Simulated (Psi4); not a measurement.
Someone meant to run CAM-B3LYP/6-31G in Psi4 on C$_{4}$H$_{12}$Ge, triplet, at the geometry of the source list (a higher spin typed on purpose: for a closed-shell molecule this is an excited state).

Here is a job for Psi4.
```
memory 20 MB

molecule mol {
0 3
Ge    0.738300    1.693100    0.196900
C    -0.056600   -0.134800   -0.017900
C    -0.234800   -0.768800    1.357700
C     0.875400   -0.996300   -0.863000
C    -1.413600   -0.016900   -0.703700
H     1.969800    1.673700    1.047400
H     1.126400    2.300200   -1.120500
H    -0.222500    2.643100    0.845500
H    -0.661200   -1.770000    1.266300
H     0.723000   -0.852200    1.869900
H    -0.904500   -0.168300    1.972400
H     1.848400   -1.094300   -0.381900
H     1.022900   -0.552100   -1.848200
H     0.459000   -1.994800   -0.997100
H    -1.308500    0.417500   -1.699000
H    -2.082800    0.619200   -0.119800
H    -1.878600   -0.998400   -0.805100
}

set {
  basis 6-31g
  reference uks
}

energy('cam-b3lyp')
print_variables()
```

The log (banner, timings and long lists left out):

```
Traceback (most recent call last):
  File "psi4", line 357, in <module>
  File "site-packages/psi4/driver/inputparser.py", line 702, in process_input
  File "__init__.py", line 208, in sub
  File "site-packages/psi4/driver/inputparser.py", line 258, in process_memory_command
  File "site-packages/psi4/driver/p4util/util.py", line 215, in set_memory
psi4.driver.p4util.exceptions.ValidationError: set_memory(): Requested 19.1 MiB (20.0 MB); minimum 250 MiB (263 MB). Please, sir, I want some more.
```

### Question
Find the mistake and give the fix.

### Answer
The memory is far too small. The program stops before any SCF cycle: `psi4.driver.p4util.exceptions.ValidationError: set_memory(): Requested 19.1 MiB (20.0 MB); minimum 250 MiB (263 MB). Please, sir, I want some more.`. Mend: memory 2 GB.
```diff
-memory 20 MB
+memory 2 GB
```
The mended run converges to -2235.90251 Eh.
